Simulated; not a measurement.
Molecule: SbF (charge 0, triplet). 
Structure (B3LYP-D3(BJ)/def2-TZVP minimum search):
SMILES: [F][Sb]
```xyz
2

Sb     0.0000     0.0000    -0.2906
F      0.0000     0.0000     1.6468
```
Charge 0, spin multiplicity 3.

Basis-set convergence of Hartree-Fock and CCSD(T) correlation energies (hartree) with the program. Correlated levels leave the core frozen; radicals and triplets are spin-unrestricted; no spin-orbit term is included. The frozen core is the preceding noble-gas configuration, with the filled d and f shells of earlier blocks. Past Kr the def2 sets carry scalar-relativistic core potentials.

| basis | functions | E(HF) | E(corr, CCSD(T)) |
|---|---|---|---|
| def2-SVP | 40 | -338.62514 | -0.26260 |
| def2-TZVPP | 81 | -338.76844 | -0.35103 |
| def2-QZVPP | 139 | -338.77638 | -0.38298 |

### Question
Extrapolate the correlation energy of the two largest sets (X = 3 and 4) as X^-3.

### Answer
E(corr) = (64·(-0.38298) - 27·(-0.35103))/37 = -0.4063 Eh, an estimate of the basis-set limit. The largest set recovers 94.3 % of it.
